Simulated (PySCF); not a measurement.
Intended: C2H6N, doublet, at a GFN2-xTB geometry, M062X/cc-pVDZ (PySCF).

The PySCF input:
```python
from pyscf import gto, scf, dft

mol = gto.M(
    atom='''
C     2.32681222   -0.48508833   -0.18245822
C    -0.10958741    0.32869416    0.94374395
N    -2.26957491    0.28282023   -0.58613567
H     3.11281734    0.92338619   -1.49032295
H     3.71923189   -0.79755298    1.29887589
H     2.08509450   -2.23677788   -1.24194984
H    -0.10440716    1.79067031    2.36085443
H    -3.90546155    0.49817994    0.37599217
H    -2.32359946   -1.21928215   -1.76821452
''',
    basis='cc-pvdz',
    spin=1,
    verbose=4,
)

mf = dft.UKS(mol)
mf.xc = 'm062x'
mf.kernel()
```

What the program printed (banner, timings and long lists left out):

```
cycle= 8 E= -133.317750280477  delta_E= -0.0131  |g|= 0.0501  |ddm|= 0.137
cycle= 9 E= -133.333002854658  delta_E= -0.0153  |g|= 0.0474  |ddm|= 0.182
cycle= 10 E= -133.341057643444  delta_E= -0.00805  |g|= 0.0431  |ddm|= 0.0976
cycle= 11 E= -133.348662591087  delta_E= -0.0076  |g|= 0.0509  |ddm|= 0.174
cycle= 12 E= -133.312734605204  delta_E= 0.0359  |g|= 0.0455  |ddm|= 0.459
cycle= 13 E= -133.299741578216  delta_E= 0.013  |g|= 0.0462  |ddm|= 0.635
cycle= 14 E= -133.300514917645  delta_E= -0.000773  |g|= 0.0377  |ddm|= 0.02
cycle= 15 E= -133.303414627976  delta_E= -0.0029  |g|= 0.0194  |ddm|= 0.157
cycle= 16 E= -133.305945363011  delta_E= -0.00253  |g|= 0.0166  |ddm|= 0.086
cycle= 17 E= -133.306719286056  delta_E= -0.000774  |g|= 0.0175  |ddm|= 0.034
cycle= 18 E= -133.305849738043  delta_E= 0.00087  |g|= 0.0186  |ddm|= 0.028
cycle= 19 E= -133.300697642802  delta_E= 0.00515  |g|= 0.0158  |ddm|= 0.185
cycle= 20 E= -133.297545353621  delta_E= 0.00315  |g|= 0.0117  |ddm|= 0.173
cycle= 21 E= -133.296151303873  delta_E= 0.00139  |g|= 0.0125  |ddm|= 0.119
cycle= 22 E= -133.296121061349  delta_E= 3.02e-05  |g|= 0.0119  |ddm|= 0.00761
cycle= 23 E= -133.294529839386  delta_E= 0.00159  |g|= 0.0139  |ddm|= 0.085
cycle= 24 E= -133.292232361214  delta_E= 0.0023  |g|= 0.0171  |ddm|= 0.116
cycle= 25 E= -133.296237174957  delta_E= -0.004  |g|= 0.0119  |ddm|= 0.215
cycle= 26 E= -133.299994109623  delta_E= -0.00376  |g|= 0.0127  |ddm|= 0.203
cycle= 27 E= -133.299082157646  delta_E= 0.000912  |g|= 0.0121  |ddm|= 0.0451
cycle= 28 E= -133.294626683313  delta_E= 0.00446  |g|= 0.0147  |ddm|= 0.248
cycle= 29 E= -133.294573106647  delta_E= 5.36e-05  |g|= 0.0147  |ddm|= 0.0232
cycle= 30 E= -133.294474005746  delta_E= 9.91e-05  |g|= 0.0147  |ddm|= 0.0103
cycle= 31 E= -133.295335971743  delta_E= -0.000862  |g|= 0.0136  |ddm|= 0.0479
cycle= 32 E= -133.295555727728  delta_E= -0.00022  |g|= 0.0134  |ddm|= 0.0328
cycle= 33 E= -133.295426498765  delta_E= 0.000129  |g|= 0.013  |ddm|= 0.0492
cycle= 34 E= -133.297952987829  delta_E= -0.00253  |g|= 0.0122  |ddm|= 0.146
cycle= 35 E= -133.303096431567  delta_E= -0.00514  |g|= 0.0154  |ddm|= 0.247
cycle= 36 E= -133.298432735187  delta_E= 0.00466  |g|= 0.0128  |ddm|= 0.213
cycle= 37 E= -133.297300679109  delta_E= 0.00113  |g|= 0.013  |ddm|= 0.0676
cycle= 38 E= -133.296871229501  delta_E= 0.000429  |g|= 0.0131  |ddm|= 0.0407
cycle= 39 E= -133.296360512558  delta_E= 0.000511  |g|= 0.0153  |ddm|= 0.0444
cycle= 40 E= -133.299044046837  delta_E= -0.00268  |g|= 0.0176  |ddm|= 0.153
cycle= 41 E= -133.298510585317  delta_E= 0.000533  |g|= 0.0171  |ddm|= 0.0509
cycle= 42 E= -133.296150784546  delta_E= 0.00236  |g|= 0.0121  |ddm|= 0.163
cycle= 43 E= -133.291965401093  delta_E= 0.00419  |g|= 0.0183  |ddm|= 0.203
cycle= 44 E= -133.299066883821  delta_E= -0.0071  |g|= 0.012  |ddm|= 0.362
cycle= 45 E= -133.30231054618  delta_E= -0.00324  |g|= 0.0147  |ddm|= 0.151
cycle= 46 E= -133.299482134574  delta_E= 0.00283  |g|= 0.0125  |ddm|= 0.162
cycle= 47 E= -133.299501030697  delta_E= -1.89e-05  |g|= 0.0124  |ddm|= 0.00349
cycle= 48 E= -133.297045042734  delta_E= 0.00246  |g|= 0.014  |ddm|= 0.154
cycle= 49 E= -133.297821643326  delta_E= -0.000777  |g|= 0.0124  |ddm|= 0.0724
cycle= 50 E= -133.298254104608  delta_E= -0.000432  |g|= 0.0121  |ddm|= 0.0786
SCF not converged.
SCF energy = -133.298254104608 after 50 cycles  <S^2> = 1.7631616  2S+1 = 2.8377186
```

Problem. Find the mistake and give the fix.

Solution. Coordinates in bohr were typed where the program reads ångström. The run doesn't converge: `SCF not converged.`. Mend: convert the coordinates to ångström or declare the unit.
```diff
     atom='''
-C     2.32681222   -0.48508833   -0.18245822
-C    -0.10958741    0.32869416    0.94374395
-N    -2.26957491    0.28282023   -0.58613567
-H     3.11281734    0.92338619   -1.49032295
-H     3.71923189   -0.79755298    1.29887589
-H     2.08509450   -2.23677788   -1.24194984
-H    -0.10440716    1.79067031    2.36085443
-H    -3.90546155    0.49817994    0.37599217
-H    -2.32359946   -1.21928215   -1.76821452
+C     1.23129600   -0.25669769   -0.09655273
+C    -0.05799116    0.17393746    0.49940779
+N    -1.20100732    0.14966202   -0.31016964
+H     1.64723200    0.48863493   -0.78864494
+H     1.96813276   -0.42204686    0.68733552
+H     1.10338449   -1.18365188   -0.65721155
+H    -0.05524989    0.94758192    1.24931036
+H    -2.06668125    0.26362547    0.19896649
+H    -1.22959588   -0.64521633   -0.93569883
 ''',
```
The mended run converges to -134.44900 Eh.
